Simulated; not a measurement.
Values are calculated unless marked as measured or tabulated.
Task: Species: Th4+. Configuration: [Rn]. Code: a radial shooting solver on a logarithmic mesh with Libxc functionals. Model: scalar-relativistic Kohn-Sham, r2SCAN, spin-polarised, spherical densities, finite nucleus; meta-GGA in the generalised Kohn-Sham scheme; Fermi nuclear charge, rms radius 5.7848 fm. Some entries of the table are withheld. Estimate them.

orbital,occ.,eigenvalue (eV),<1/r> (bohr^-1),<r^2> (bohr^2)
1s,2,-110070.1,117.9,0.0002786
2s,2,(1),27.80,0.004173
2p,6,-17147.49,23.49,0.003690
3s,2,-5171.204,10.28,0.02669
3p,6,-4238.664,9.053,0.02841
3d,10,-3397.851,8.411,0.02365
4s,2,-1333.668,(2),0.1240
4p,6,-1027.581,3.958,(3)
4d,10,-707.7619,3.571,0.1580
4f,14,-365.9324,3.219,0.1611
5s,2,-320.5929,(4),0.5458
5p,6,-227.4143,1.722,0.6914
5d,10,-125.6067,1.422,0.9776
6s,2,-79.2603,0.8610,2.593
6p,6,-55.5511,0.7132,3.638

Result: 
(1) 2s eigenvalue (eV): -20474.56
(2) 4s <1/r> (bohr^-1): 4.468
(3) 4p <r^2> (bohr^2): 0.1439
(4) 5s <1/r> (bohr^-1): 1.986

Timing: the run behind this took 0.28 s of wall time on one thread (processor not recorded).
